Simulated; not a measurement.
Candidate structures and what became of them. Si(SiH3)4. Multiplicity 1 throughout.

Method: PBE0/def2-TZVP, restricted.

```json
[
 {"": "A", "start": "tetrahedral", "first stationary point": "first-order saddle (tetrahedral Si skeleton, one SiH3 group eclipsed; against the end: another conformation, H–Si–Si–Si torsions 0/60° against 59/60°)", "final structure": "same bonds, tetrahedral", "point group": "Td", "ΔE (kcal/mol)": "0.0"},
 {"": "B", "start": "seesaw", "first stationary point": "minimum", "final structure": "same bonds, tetrahedral", "point group": "Td", "ΔE (kcal/mol)": "0.0"},
 {"": "C", "start": "square pyramidal with the centre at the apex", "first stationary point": "saddle of order 2 (Cs; four-coordinate with largest angles of 117° and 117°, with a short Si···Si contact of 2.89 Å; against the end: Si–Si 2.44/2.45 against 2.34 Å; sorted bond angles differing by up to 37°; H–Si–Si–Si torsions 5/16/42° against 60°)", "final structure": "same bonds, tetrahedral", "point group": "Td", "ΔE (kcal/mol)": "0.0"},
 {"": "D", "start": "square planar", "first stationary point": "saddle of order 3 or more (C2h; square planar; against the end: sorted bond angles differing by up to 71°)", "final structure": "same bonds, tetrahedral", "point group": "Td", "ΔE (kcal/mol)": "0.0"},
 {"": "E", "start": "trigonal monopyramidal", "first stationary point": "first-order saddle (tetrahedral Si skeleton; against the end: another conformation, H–Si–Si–Si torsions 0/60° against 60°)", "final structure": "same bonds, tetrahedral", "point group": "Td", "ΔE (kcal/mol)": "0.0"}
]
```

A symmetric start tends to keep its symmetry and may stop on a saddle point; such points were followed down their imaginary modes. ΔE is the electronic energy of the final structure above the lowest one found. Bonds are judged by distance (1.2 times the sum of covalent radii, 1.32 for bridging hydrogen, 1.5 where pieces are held stiffly; atoms across a flat four-ring of two O, N, S or halogen bridges, and doubly bridged s-block atoms, are not joined). An optimiser finds the nearest stationary point, so a lower structure may exist.
